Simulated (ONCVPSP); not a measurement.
## Fm: variants of one ONCV potential

Base potential:

fermium, optimised norm-conserving Vanderbilt (ONCV), made with ONCVPSP 4.0.1 (LDA (Perdew-Zunger), scalar-relativistic). Core [Xe] 4f14 5d10, reference 5f12 6s2 6p6 7s1 7p1. Waves: 6s+7s: rc 2.05 bohr, ncon 4, nbas 8, qcut 5.4 1/bohr, 2 projectors; 6p+7p: rc 2.65 bohr, ncon 3, nbas 6, qcut 6.5 1/bohr, 2 projectors; d scattering state at 0.36 Ha: rc 2.05 bohr, ncon 4, nbas 8, qcut 4 1/bohr, 2 projectors, debl 0.4 Ha; 5f: rc 1.10 bohr, ncon 4, nbas 8, qcut 18.4 1/bohr, 3 projectors, debl 2.7 Ha. Local part: polynomial inside 0.80 bohr (lpopt 4, dvloc0 0 Ha). Core correction: Teter function, fcfact 3, rcfact 1.5.

In the d channel the program set the typed energies aside and used 0.050, 0.450 Ha.

Cutoffs, loose and tight: the cutoffs (Ha) at which the residual kinetic energy of the hardest occupied pseudo-wave falls to 1 and 0.1 mHa per electron. They do not see the model core or the augmentation charge, which bear on the density cutoff. Test errors are all-electron minus pseudo excitation energies from the reference, over the configurations 5f12 6s2 6p6 7s2 7p0; 5f12 6s2 6p6 7s1 7p0; 5f12 6s2 6p6 7s0 7p0; 5f12 6s2 6p6 6d1 7s0 7p0. A dash means not determined; rows that change the core or the reference have their own tests. The largest error is taken over the tests solved by every variant that gives reliable tests at all: 5f12 6s2 6p6 7s0 7p0; 5f12 6s2 6p6 7s1 7p0; 5f12 6s2 6p6 7s2 7p0.

A true bound ghost makes a file unfit for plane-wave use even where its test errors are small: the radial tests pick states by their node count and pass the ghost by.

```tsv
change	outcome	cutoff, loose	cutoff, tight	bound ghosts	GHOST(+) flags above zero	largest test error (meV)
base	generated, projector energies reset by the program	101 Ha	119 Ha	s, p, d	none	-11
s: rc 1.4	generated, projector energies reset by the program	101 Ha	119 Ha	s, p, d	none	-12
functional LDA (Perdew-Wang 92)	generated, projector energies reset by the program	101 Ha	119 Ha	s, p, d	none	-11
f: debl 3.65	generated, projector energies reset by the program	101 Ha	119 Ha	s, p, d	none	-11
core correction Teter function, fcfact 5.4, rcfact 1.5	generated, projector energies reset by the program	101 Ha	119 Ha	s, p, d	none	-11
s: nbas 7	generated, projector energies reset by the program	101 Ha	119 Ha	s, p, d	none	-11
s: qcut 4.4	generated, projector energies reset by the program	101 Ha	119 Ha	s, p, d	none	-11
p: nproj 4	generated, projector energies reset by the program	101 Ha	119 Ha	s, p, d	none	-11
s: rc 2.2	generated, projector energies reset by the program	101 Ha	119 Ha	s, p, d	none	-11
fully relativistic	generated, projector energies reset by the program	101 Ha	118 Ha	s, p3/2, d5/2, p1/2	d3/2	+0.8
```

Task: What comes out with this change to the base: all radii but the core radius scaled by about 1.11 (s 2.28, p 2.94, d 2.28, f 1.22 bohr); local potential polynomial inside 0.88 bohr (lpopt 4, dvloc0 0 Ha)?

Result: outcome: generated, projector energies reset by the program; cutoff, loose: 78 Ha; cutoff, tight: 90 Ha; bound ghosts: s, p; GHOST(+) flags above zero: d; largest test error (meV): -11.

Task: What comes out with this change to the base: s: qcut 6.2; p: qcut 7.4; d: qcut 4.6; f: qcut 21?

Result: outcome: generated, projector energies reset by the program; cutoff, loose: 85 Ha; cutoff, tight: 140 Ha; bound ghosts: s, p, d; GHOST(+) flags above zero: f; largest test error (meV): -11.

Cost: 12 timed runs behind this took 7.6 to 13 s of wall time each (median 8 s), on one thread (processor not recorded).
